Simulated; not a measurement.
Species: Ac II. Configuration: [Hg] 6p4 7s2 7p2 (not the ground configuration). All-electron calculation, scalar-relativistic Kohn-Sham, BLYP, spin-polarised, spherical densities, point nucleus; open shells are filled with parallel spins first (spin-orbit coupling, left out, can overturn this in heavy ions). Program: a radial shooting solver on a logarithmic mesh with Libxc functionals.

Normalised radial functions P(r) = r R(r), r in bohr:

| r | 6s down | 6p up | 7s up |
|---|---|---|---|
| 0.0009116 | 0.0562 | 0.0016 | 0.0242 |
| 0.00107 | 0.0624 | 0.0021 | 0.0269 |
| 0.001255 | 0.0690 | 0.0027 | 0.0297 |
| 0.001473 | 0.0760 | 0.0036 | 0.0328 |
| 0.001729 | 0.0834 | 0.0046 | 0.0359 |
| 0.002029 | 0.0909 | 0.0059 | 0.0392 |
| 0.002381 | 0.0985 | 0.0076 | 0.0425 |
| 0.002794 | 0.1059 | 0.0099 | 0.0456 |
| 0.003279 | 0.1127 | 0.0127 | 0.0486 |
| 0.003848 | 0.1185 | 0.0163 | 0.0511 |
| 0.004515 | 0.1227 | 0.0208 | 0.0529 |
| 0.005299 | 0.1246 | 0.0265 | 0.0537 |
| 0.006218 | 0.1235 | 0.0335 | 0.0532 |
| 0.007356 | 0.1179 | 0.0427 | 0.0508 |
| 0.008632 | 0.1073 | 0.0533 | 0.0462 |
| 0.01013 | 0.0907 | 0.0659 | 0.0391 |
| 0.01189 | 0.0672 | 0.0804 | 0.0290 |
| 0.01395 | 0.0365 | 0.0967 | 0.0157 |
| 0.01637 | -0.0012 | 0.1141 | -0.0005 |
| 0.01921 | -0.0443 | 0.1315 | -0.0191 |
| 0.02254 | -0.0900 | 0.1470 | -0.0388 |
| 0.02646 | -0.1337 | 0.1581 | -0.0576 |
| 0.03105 | -0.1688 | 0.1613 | -0.0727 |
| 0.03643 | -0.1873 | 0.1526 | -0.0807 |
| 0.04275 | -0.1810 | 0.1282 | -0.0780 |
| 0.05017 | -0.1435 | 0.0854 | -0.0618 |
| 0.05888 | -0.0730 | 0.0243 | -0.0313 |
| 0.0691 | 0.0243 | -0.0506 | 0.0106 |
| 0.08108 | 0.1318 | -0.1286 | 0.0569 |
| 0.09515 | 0.2228 | -0.1929 | 0.0961 |
| 0.1117 | 0.2653 | -0.2230 | 0.1142 |
| 0.131 | 0.2322 | -0.2002 | 0.0996 |
| 0.1538 | 0.1152 | -0.1165 | 0.0489 |
| 0.1805 | -0.0631 | 0.0175 | -0.0282 |
| 0.2118 | -0.2469 | 0.1680 | -0.1072 |
| 0.2485 | -0.3611 | 0.2839 | -0.1554 |
| 0.2916 | -0.3414 | 0.3130 | -0.1451 |
| 0.3422 | -0.1692 | 0.2255 | -0.0685 |
| 0.4016 | 0.1078 | 0.0336 | 0.0522 |
| 0.4713 | 0.3846 | -0.2050 | 0.1698 |
| 0.5531 | 0.5391 | -0.4029 | 0.2293 |
| 0.649 | 0.4857 | -0.4759 | 0.1935 |
| 0.7616 | 0.2176 | -0.3773 | 0.0630 |
| 0.8938 | -0.1860 | -0.1205 | -0.1188 |
| 1.049 | -0.5933 | 0.2243 | -0.2808 |
| 1.241 | -0.8889 | 0.5741 | -0.3538 |
| 1.456 | -0.9754 | 0.8037 | -0.2898 |
| 1.709 | -0.8813 | 0.8810 | -0.1024 |
| 2.005 | -0.6742 | 0.8080 | 0.1562 |
| 2.353 | -0.4399 | 0.6340 | 0.4080 |
| 2.761 | -0.2437 | 0.4288 | 0.5832 |
| 3.24 | -0.1133 | 0.2506 | 0.6461 |
| 3.803 | -0.0433 | 0.1252 | 0.5959 |
| 4.463 | -0.0133 | 0.0523 | 0.4640 |
| 5.237 | -0.0032 | 0.0177 | 0.3056 |
| 6.146 | -0.0006 | 0.0048 | 0.1691 |
| 7.212 | -0.0001 | 0.0010 | 0.0776 |
| 8.463 | 0.0000 | 0.0001 | 0.0291 |
| 9.932 | 0.0000 | 0.0000 | 0.0087 |
| 11.65 | 0.0000 | 0.0000 | 0.0020 |
| 13.68 | 0.0000 | 0.0000 | 0.0003 |

6s down: eigenvalue -55.820 eV, 5 radial nodes at r = 0.0163, 0.0666, 0.171, 0.379, 0.833 bohr, <r> = 1.56 bohr, 90 % of the charge inside 2.21 bohr. 6p up: eigenvalue -35.420 eV, 4 radial nodes at r = 0.0622, 0.177, 0.411, 0.948 bohr, <r> = 1.87 bohr, 90 % of the charge inside 2.66 bohr. 7s up: eigenvalue -12.819 eV, 6 radial nodes at r = 0.0163, 0.0665, 0.171, 0.376, 0.807, 1.83 bohr, <r> = 3.52 bohr, 90 % of the charge inside 4.96 bohr.

The calculation behind this took 0.48 s of wall time on one thread (processor not recorded).
